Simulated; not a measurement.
A nudged elastic band was laid between two geometries of CH$_{2}$BSSi (6 atoms, charge 0, multiplicity 2).

All numbers below come from UKS LDA/def2-SVP.

```
movable images  : 7
climbing image  : yes
spring          : 5.0 eV/Å²
optimiser       : quadratic models (default)
start path      : through a guess of the saddle point
force threshold : 0.05 eV/Å
iteration limit : 60
end points      : relaxed
```

Image 0:

```xyz
6
Properties=species:S:1:pos:R:3
Si -0.263 1.538 -0.054
C 0.455 0.203 0.810
B 0.092 -0.906 -0.072
S -0.353 -2.101 -1.114
H -0.950 1.035 -1.325
H 1.018 0.230 1.755
```

Image 8:

```xyz
6
Properties=species:S:1:pos:R:3
Si 0.050 1.268 0.400
C -0.010 -0.350 -0.104
B -0.065 -1.707 -0.536
S -0.130 -3.275 -1.036
H -0.587 2.374 -0.385
H 0.742 1.691 1.661
```

Question: What changes between the two ends?

Answer: Bonds broken: C2–H6. Bonds formed: Si1–H6.

Question: Give the energies along the band, and the barrier.

Answer: It converged. The highest image is number 5 of 0 to 8, 1.79 eV above the first end and 1.15 eV above the last; the last end lies 0.64 eV above the first. The profile has 2 maxima (images 3, 5) with wells between them (image 4): this band takes more than one step, which may be the mechanism or a detour left from its start path. Neighbouring images differ by up to 1.4 eV, so the band resolves the path poorly. A vibrational analysis at the climbing image gives one clearly imaginary mode, 1091i cm⁻¹: a first-order saddle point.

| image | path coordinate (Å) | energy (eV) | C2–H6 (Å) | Si1–H6 (Å) |
| --- | --- | --- | --- | --- |
| 0 | 0.00 | 0.00 | 1.10 | 2.57 |
| 1 | 0.86 | 0.07 | 1.10 | 2.48 |
| 2 | 1.71 | 0.26 | 1.11 | 2.37 |
| 3 | 2.57 | 0.66 | 1.13 | 2.23 |
| 4 | 3.42 | 0.44 | 1.14 | 2.11 |
| 5 | 4.28 | 1.79 | 1.76 | 1.57 |
| 6 | 4.88 | 1.12 | 2.38 | 1.49 |
| 7 | 5.49 | 0.70 | 2.72 | 1.50 |
| 8 | 6.10 | 0.64 | 2.80 | 1.50 |

Question: What is the geometry of the highest image?

Answer: 
```xyz
6
Properties=species:S:1:pos:R:3
Si 0.297 1.595 -0.069
C -0.066 -0.084 -0.258
B 0.045 -1.523 -0.347
S 0.118 -3.155 -0.450
H -0.950 2.471 -0.065
H 0.556 0.695 1.190
```

The band took 19 iterations and roughly 2.4 core-minutes.

The run took 79 s on 2 threads of Intel(R) Xeon(R) Platinum 8488C (Sapphire Rapids), with other jobs on the host, peak memory 0.17 GiB.
